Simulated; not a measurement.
Species: ammonia with 1 HF, sum formula NH₄F (charge 0, singlet). 
Coordinates optimised at B3LYP-D3(BJ)/def2-TZVP:
```
N
H 1 1.0140
H 1 1.0140 2 107.87
H 1 1.0140 2 107.87 3 -116.29
H 1 1.6757 2 111.02 3 121.86
F 5 0.9622 2 155.10 1 -180.00
```
Charge 0, spin multiplicity 1.

Basis-set convergence of Hartree-Fock and CCSD(T) correlation energies (hartree) with the program. Correlated levels leave the core frozen unless marked. Spin-orbit coupling is left out. Non-relativistic.

```csv
basis,functions,E(HF),"E(corr, CCSD(T))"
def2-SVPD,75,-156.11924,-0.44532
def2-TZVPPD,145,(withheld),(withheld)
```

### Question
What belongs in the gaps?

### Answer

- def2-TZVPPD, E(HF): -156.30273
- def2-TZVPPD, E(corr, CCSD(T)): -0.54389
